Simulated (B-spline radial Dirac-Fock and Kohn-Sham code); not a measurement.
**Auger decay of the M2 hole in Lr³⁺**

System: the Lr³⁺ ion, configuration [Rn] 5f14.

The run's input, task.json:

```json
{"items": [{
  "Z": 103,
  "q": 3,
  "cfg": [[1, 0, 2], [2, 0, 2], [2, 1, 6], [3, 0, 2], [3, 1, 6], [3, 2, 10], [4, 0, 2], [4, 1, 6], [4, 2, 10], [4, 3, 14], [5, 0, 2], [5, 1, 6], [5, 2, 10], [5, 3, 14], [6, 0, 2], [6, 1, 6]],
  "A": 266,
  "rrms": 5.9465,
  "do": ["binding", "quiet", "decay"],
  "holes": ["K", "L1", "L2", "L3", "M1", "M2", "M3", "M4", "M5", "N1", "N2", "N3", "N4", "N5", "N6", "N7"]
}]}
```

Launch: `python xray_run.py task.json out`

Calculated with a radial finite-basis atomic code, using a relativistic independent-particle model: LDA orbitals of the hole state, radiative multipoles to third order, Auger rates from the Coulomb interaction with a continuum orbital, Dirac-Fock energies. Kinetic energies are configuration averages from the vacuum level; the two-hole energies are estimated from single-hole states.

| transition | kinetic energy (eV) | width (meV) | share (%) |
| --- | --- | --- | --- |
| M2-M4N1 | 27.77 | 819 | 4.8 |
| M2-M4N2 | 239.8 | 866 | 5.1 |
| M2-M3N4 | 331.7 | 214 | 1.3 |
| M2-M3N5 | 411.7 | 340 | 2.0 |
| M2-M5N2 | 538.1 | 974 | 5.8 |
| M2-M4N3 | 693.2 | 380 | 2.2 |
| M2-M3N6 | 845.4 | 452 | 2.7 |
| M2-M3N7 | 868.8 | 339 | 2.0 |
| M2-M4N4 | 1024.2 | 274 | 1.6 |
| M2-M4N5 | 1101.6 | 590 | 3.5 |
| M2-M4N6 | 1539.5 | 2650 | 15.7 |
| M2-M4N7 | 1559.2 | 4220 | 24.9 |
| M2-M4O1 | 1721.7 | 219 | 1.3 |
| M2-M4O6 | 2238.9 | 262 | 1.5 |
| M2-M4O7 | 2241.5 | 430 | 2.5 |
| M2-N2N5 | 4316.4 | 261 | 1.5 |

Coster-Kronig rates are the weakest part of this model and often come out 1.5 to 2.5 times too large. The listed channels hold 79 % of the non-radiative rate. Summed by principal shells, of 16.9 eV in all: MMN 75.5 %, MMO 11.7 %, MNN 8.4 %, MNO 2.9 %, MMP 0.9 %, MNP 0.3 %.
